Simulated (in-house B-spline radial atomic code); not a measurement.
Successive ionisation energies of lawrencium; each step leads to the configuration of the next row (after the last: [Ar] 3d10 4s1). Dirac energy differences include first-order Breit, QED and recoil terms. NIST's values go from ground level to ground level; the uncertainty of those that are theory runs from under 0.1 % in few-electron ions to several per cent in heavy many-electron ones. Computed with a radial B-spline atomic code at the basis-set limit: Dirac-Hartree-Fock, jj configuration that fills j = l - 1/2 first, finite nuclei.

A number in brackets counts the electrons of a j subshell.

```tsv
ion	configuration	ionisation energy (eV)	tabulated value (eV)	tabulated kind	computed minus tabulated (eV)	highest orbital	largest mean radius (bohr)
Lr68+	[Ar] 3d10 4s2 4p1/2(2) 4p3/2(3)	5074.2	5070	tabulated theory	4	4p3/2	0.26604
Lr69+	[Ar] 3d10 4s2 4p1/2(2) 4p3/2(2)	5161.7	5160	tabulated theory	2	4p3/2	0.26508
Lr70+	[Ar] 3d10 4s2 4p1/2(2) 4p3/2(1)	?	?	tabulated theory	?	?	?
Lr71+	[Ar] 3d10 4s2 4p1/2(2)	5923.1	5920	tabulated theory	3	4p1/2	0.24141
Lr72+	[Ar] 3d10 4s2 4p1/2(1)	?	?	tabulated theory	?	?	?
Lr73+	[Ar] 3d10 4s2	6287.1	6290	tabulated theory	-3	4s1/2	0.24
```

**Question.** Fill in the row of Lr70+.

**Answer.** ionisation energy (eV): 5249.7; tabulated value (eV): 5250; computed minus tabulated (eV): 0; highest orbital: 4p3/2; largest mean radius (bohr): 0.26414.

**Question.** Fill in the row of Lr72+.

**Answer.** ionisation energy (eV): 6025.8; tabulated value (eV): 6030; computed minus tabulated (eV): -4; highest orbital: 4p1/2; largest mean radius (bohr): 0.2407.

Cost: 7 timed runs behind this took 0.32 to 0.91 s of wall time each (median 0.48 s), on one thread (processor not recorded).
